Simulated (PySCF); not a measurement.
## Worked example: oscillator strength and radiative lifetime

In(H)(OH)2(NH3) (H₆InNO₂), SMILES N.[OH][InH][OH] (of its parts, which are bonded in the computed structure), neutral, multiplicity 1.

Geometry: B3LYP-D3(BJ)/def2-SVP. The structure was generated by enumeration; whether it is a known compound was not checked. The def2 effective core potentials stand for the cores of In; spin–orbit coupling is left out. The values are those of a single conformer.

PySCF with TDDFT-PBE/def2-SVPD puts the first singlet state with f over 0.02 at 4.76 eV (vertical), with the transition dipole (0.162, -0.228, 0.365) in atomic units.

**Question.** Find the oscillator strength, the wavelength and the radiative lifetime that this transition would have in vacuum if emission retraced absorption.

**Answer.** 
|μ|² = 0.2115 au, so |μ| = 1.17 D. ΔE = 4.76/27.211 = 0.1749 hartree. f = (2/3) ΔE |μ|² = 0.025 (the program prints 0.025).
λ = 1239.84/4.76 = 260 nm; ν = 38392 cm⁻¹.
Einstein's coefficient A = 0.6670 ν² f s⁻¹ (ν in cm⁻¹) = 2.4e7 s⁻¹, so τ = 1/A = 41 ns. This state is S1. The figure is the radiative limit of this one transition; relaxation, internal conversion, crossing to triplets and a medium change what is measured.
